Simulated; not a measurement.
Relaxation of a periodic cell of 13 atoms, Zr$_{4}$CoS$_{8}$ (surface 1T-ZrS2 monolayer, adsorbate Co), to a largest force component of 0.03 eV/Å in at most 60 steps.

These are results of DFT PBE, scalar-relativistic, plane waves, PAW, not measurements. Settings: cutoff 420 eV, k mesh 2x2x1, fermi-dirac smearing 0.05 eV, spin collinear.

```xyz
13
Lattice="7.3600 0.0000 0.0000 -3.6800 6.3739 0.0000 0.0000 0.0000 14.9000" Properties=species:S:1:pos:R:3:forces:R:3
Zr 0.000 0.000 2.450 -0.02 -0.50 -0.45
S 1.840 1.062 3.900 0.38 -0.23 1.32
S 0.000 2.125 1.000 0.00 0.00 0.14
Zr -1.840 3.187 2.450 -0.44 0.24 -0.45
S 0.000 4.249 3.900 -0.01 0.45 1.32
S -1.840 5.312 1.000 0.00 0.00 -0.05
Zr 3.680 0.000 2.450 0.01 0.01 -0.54
S 5.520 1.062 3.900 -0.37 -0.22 1.27
S 3.680 2.125 1.000 0.00 0.00 -0.05
Zr 1.840 3.187 2.450 0.45 0.26 -0.45
S 3.680 4.249 3.900 0.00 0.00 0.32
S 1.840 5.312 1.000 0.00 0.00 -0.05
Co 3.644 -0.023 5.540 0.00 0.00 -2.35
```

**Question.** Where does it end, and by what steps?

**Answer.** The forces met the threshold. No Hubbard correction was used and the magnetic state wasn't searched. Limits of this set-up: coarse k mesh, slab without dipole correction. After 8 steps the energy has fallen by 1.735 eV; Co13 moved furthest, 0.94 Å.

| step | energy less start (eV) | largest force component (eV/Å) | accepted |
| --- | --- | --- | --- |
| 0 | 0.0000 | 2.352 | yes |
| 1 | -0.7477 | 2.299 | yes |
| 2 | -1.2287 | 1.562 | yes |
| 3 | -1.4965 | 0.732 | yes |
| 4 | -1.6761 | 0.374 | yes |
| 5 | -1.7088 | 0.403 | yes |
| 6 | -1.7340 | 0.059 | yes |
| 7 | -1.7347 | 0.044 | yes |
| 8 | -1.7351 | 0.004 | yes |

```xyz
13
Lattice="7.3600 0.0000 0.0000 -3.6800 6.3739 0.0000 0.0000 0.0000 14.9000" Properties=species:S:1:pos:R:3
Zr -0.003 0.005 2.577
S 1.841 1.059 4.043
S -0.003 2.123 1.123
Zr -1.837 3.182 2.577
S -0.003 4.251 4.043
S -1.920 5.266 1.047
Zr 3.677 -0.002 2.206
S 5.514 1.059 4.043
S 3.677 2.212 1.047
Zr 1.832 3.182 2.577
S 3.677 4.248 4.011
S 1.914 5.266 1.047
Co 3.677 -0.002 4.597
```

Whether the end is a true minimum wasn't checked by a vibrational analysis.

Run time: 2.4 min on 2 threads of Arm Neoverse V1, on a shared host, peak memory 1.3 GiB.
